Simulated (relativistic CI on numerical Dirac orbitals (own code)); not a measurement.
Computed by Dirac-Coulomb-Breit CI, KLI orbitals optimised for each configuration, QED by a radiative potential, unscaled Slater integrals (own radial code, finite nucleus).

CI space: 1s², 1s2s, 1s2p, 1s3s, 1s3p, 1s3d, 1s4s, 1s4p, 1s4d, 1s4f, 1s5s, 1s5p, 1s5d, 1s5f, 1s5g, 1s6s, 1s6p, 1s6d, 2s². Levels of other configurations are missing.

At this charge energies of transitions that change n are usually good to better than 1 %, and those within a shell (Δn = 0) to a few per cent.

Outline of the computed level scheme of Mt CVIII. Lowest level of each configuration: 1s² ¹S0 at 0 eV; 1s2s ³S1 at 144496 eV; 1s2p ³P°1 at 144565 eV; 1s3s ³S1 at 174641 eV; 1s3p ³P°1 at 174650 eV; 1s3d ³D2 at 177780 eV; 1s4s ³S1 at 184674 eV; 1s4p ³P°1 at 184676 eV; 1s4d ³D2 at 185970 eV.

Some strong electric-dipole decays among the lowest 27 levels: 1s2p ¹P°1 → 1s² ¹S0 (9.2e+16 s⁻¹); 1s2p ³P°1 → 1s² ¹S0 (6.1e+16 s⁻¹); 1s3p ¹P°1 → 1s² ¹S0 (2.8e+16 s⁻¹); 1s3p ³P°1 → 1s² ¹S0 (1.2e+16 s⁻¹); 1s4p ¹P°1 → 1s² ¹S0 (1.2e+16 s⁻¹); 1s3d ³D2 → 1s2p ³P°1 (9.3e+15 s⁻¹); 1s3d ³D3 → 1s2p ³P°2 (8.6e+15 s⁻¹); 1s3d ¹D2 → 1s2p ¹P°1 (7.7e+15 s⁻¹).

LS names give the leading component of a level, which can be under half, so a name can repeat, a term be missing and a line seem to break the LS rules.

Time and hardware: a run of the calculation behind this took 2.1 s of wall time on one thread (processor not recorded).
